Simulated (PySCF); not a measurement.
Identify the unknown among the candidates.

All candidates are C7H10O.

* Rotational structure: rotational constants A, B, C: 3.486, 2.139, 1.925 GHz [GFN2-xTB]
* 13C NMR: chemical shifts (computed TMS as zero) by class: 219.8 (1 C), 52.6 (1 C), 47.5 (1 C), 39.1 (1 C), 38.3 (1 C), 30.6 (1 C), 27.1 (1 C) ppm [GIAO PBE0/pcSseg-1]
* Triplet: lowest triplet excitation (Tamm–Dancoff): 3.77 eV [TDA B3LYP/def2-SVPD]
* UV, strongest line: among the 8 lowest singlet transitions: S7 at 7.46 eV (166 nm, f = 0.035) [TDDFT B3LYP/def2-SVPD]
* UV, first state: lowest singlet excitation: 4.28 eV (289 nm, f = 0.000) [TDDFT B3LYP/def2-SVPD]
* Polarisability: 77.2 au [B3LYP/def2-SVPD]
* 1H NMR: chemical shifts (computed TMS as zero) by class: 2.45 (1 H), 2.32 (1 H), 2.10 (1 H), 1.86 (1 H), 1.84 (1 H), 1.76 (1 H), 1.55 (1 H), 1.48 (1 H), 1.41 (1 H), 1.38 (1 H) ppm [GIAO PBE0/pcSseg-1]

Gas-phase values; electronic properties from PySCF, density fitting. Levels stand in brackets. Isolated species at its GFN2-xTB geometry, gas phase. NMR values are class means; diastereotopic atoms form classes of their own.

**Question.** Which candidate is it?
A. `C=C[C@@H]1C=CO[C@@H]1C`
B. `C=C[C@@H]1[C@H]2CO[C@@H]1C2`
C. `O=C[C@@H]1C[C@@H]2C[C@@H]2C1`
D. `O=C1C[C@@H]2CC[C@H]1C2`

**Answer.** D. It is `O=C1C[C@@H]2CC[C@H]1C2`. Numbering: `[O:1]=[C:2]1[CH2:3][C@@H:4]2[CH2:5][CH2:6][C@H:7]1[CH2:8]2`. Its formula, C7H10O, gives 3 degrees of unsaturation: 2 rings and 1 π bond in the structure found. 7 carbons fall into 7 classes; from least to most shielded: ketone carbonyl carbon [C2] (219.8 ppm), sp3 carbon at a ring junction [C7] (52.6 ppm), sp3 carbon next to a carbonyl [C3] (47.5 ppm), ring CH2 carbon [C8] (39.1 ppm), sp3 carbon at a ring junction [C4] (38.3 ppm), ring CH2 carbon [C5] (30.6 ppm), ring CH2 carbon [C6] (27.1 ppm). Hydrogen classes from least to most shielded: 1 H on an sp3 carbon at a ring junction, C4 (2.45 ppm), 1 H on an sp3 carbon at a ring junction, C7 (2.32 ppm), 1 H on an sp3 carbon next to a carbonyl, C3 (2.10 ppm), 1 H on a ring CH2 carbon, C6 (1.86 ppm), 1 H on a ring CH2 carbon, C5 (1.84 ppm), 1 H on an sp3 carbon next to a carbonyl, C3 (1.76 ppm), 1 H on a ring CH2 carbon, C8 (1.55 ppm), 1 H on a ring CH2 carbon, C6 (1.48 ppm), 1 H on a ring CH2 carbon, C5 (1.41 ppm), 1 H on a ring CH2 carbon, C8 (1.38 ppm). S1 is mainly HOMO→LUMO (weight 0.98); the largest Löwdin shares of the orbital it empties are 0.55 on the ketone oxygen, 0.13 on the ketone carbonyl carbon, 0.12 on an sp3 carbon at a ring junction and 0.10 on the sp3 carbon next to a carbonyl, of the orbital it fills 0.37 on the ketone carbonyl carbon, 0.30 on the ketone oxygen, 0.08 on the sp3 carbon next to a carbonyl and 0.05 on a ring CH2 carbon. The optimised geometry has point group C1 and is an asymmetric top.

The others, at the same levels:
- `C=C[C@@H]1[C@H]2CO[C@@H]1C2` fails: its computed 13C shifts are 145.1 (1 C), 124.2 (1 C), 86.7 (1 C), 73.0 (1 C), 63.5 (1 C), 44.7 (1 C), 38.4 (1 C) ppm, 1H shifts are 6.30 (1 H), 5.57 (1 H), 5.46 (1 H), 4.12 (1 H), 3.98 (1 H), 3.97 (1 H), 2.59 (1 H), 2.43 (1 H), 2.29 (1 H), 1.58 (1 H) ppm and rotational constant A is 4.735 GHz (against 3.486 GHz).
- `C=C[C@@H]1C=CO[C@@H]1C` fails: its computed 13C shifts are 153.7 (1 C), 149.4 (1 C), 121.5 (1 C), 107.5 (1 C), 82.5 (1 C), 56.6 (1 C), 20.4 (1 C) ppm, 1H shifts are 6.32 (1 H), 6.12 (1 H), 5.35 (1 H), 5.27 (1 H), 4.86 (1 H), 4.77 (1 H), 3.74 (1 H), 1.27 (3 H) ppm and smallest rotational constant is 1.305 GHz (against 1.925 GHz).
- `O=C[C@@H]1C[C@@H]2C[C@@H]2C1` fails: it has 5 carbon classes against 7; its computed 13C shifts are 213.1 (1 C), 52.6 (1 C), 32.4 (2 C), 19.0 (2 C), 8.1 (1 C) ppm, 1H shifts are 9.85 (1 H), 2.56 (2 H), 2.36 (1 H), 2.06 (2 H), 1.17 (2 H), 0.33 (1 H), -0.59 (1 H) ppm and smallest rotational constant is 1.681 GHz (against 1.925 GHz).

Each candidate is one conformer, not necessarily the lowest. The conformers computed, where there is a choice (atom-mapped SMILES and torsion angles):
- `[CH2:1]=[CH:2][C@@H:3]1[CH:4]=[CH:5][O:6][C@@H:7]1[CH3:8]`: C1–C2–C3–C4 -128°

The conformers of `O=C1C[C@@H]2CC[C@H]1C2`, `C=C[C@@H]1[C@H]2CO[C@@H]1C2` and `O=C[C@@H]1C[C@@H]2C[C@@H]2C1` aren't listed.

Timing: 8 timed runs behind this (inputs of 18 atoms) took 33 s to 1.9 min of wall time each (median 53 s), on one thread of Arm Neoverse N1 or Arm Neoverse V2 (where recorded). Of these: TDDFT B3LYP/def2-SVPD, 40 s; PBE0/pcSseg-1 NMR shielding (4 runs), 33 to 54 s each; TDDFT PBE0/def2-SVPD (2 runs), 55 to 88 s each. The times give a sense of scale, and aren't a controlled comparison. Some hosts were shared with other jobs.
